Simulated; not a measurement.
Reaction (ligand exchange at the Si–O bond): `BO[SiH](C)F` + H–F → `C[SiH](F)F` + `BO`

Program: an electronic-structure code. Geometries: PBE0-D4/def2-TZVP. ΔE: electronic, gas phase. CBS: MP2 limit from def2 TZ/QZ plus the TZ coupled-cluster correction, frozen cores. This one scheme is used for every species. One conformer a species, not always the lowest.

```csv
level,ΔE (kJ/mol)
HF/def2-QZVPP,-54.5
MP2/def2-QZVPP,-46.8
```

**Question.** What does CCSD(T)/CBS give? (An estimate is asked.)

**Answer.** The calculation gave: -47.5 kJ/mol. The listed levels differ from it by -7.0, 0.7 kJ/mol.

Largest T1 diagnostic among the species: 0.014.

From PBE to PBE0 (25 % exact exchange), in def2-TZVPP and without D4, ΔE moves by +3.6 kJ/mol. The D4 term adds +6.9 kJ/mol with B3LYP and +3.9 kJ/mol with PBE0; it sums over pairs of atoms, weighted by their polarisabilities, and B3LYP, whose exchange is more repulsive, gets the larger term.

B3LYP here is the variant with VWN-RPA as its local correlation; programs differ in this.

CCSD(T)/CBS has its own doubt, a few kJ/mol and more with outer-core shells, so smaller differences from it don't rank the levels.

Wall-clock times of runs on species here (2 to 11 atoms): PBE0-D4/def2-TZVPP single point (4 runs), 0.15 to 3.9 s each on 2 to 4 threads; CCSD(T)/def2-QZVPP single point (2 runs), 0.75 to 37 s each on 2 threads. They ran on AMD EPYC 7R13 or Arm Neoverse V2 (where recorded). Some hosts were shared with other jobs. The program was a development build.
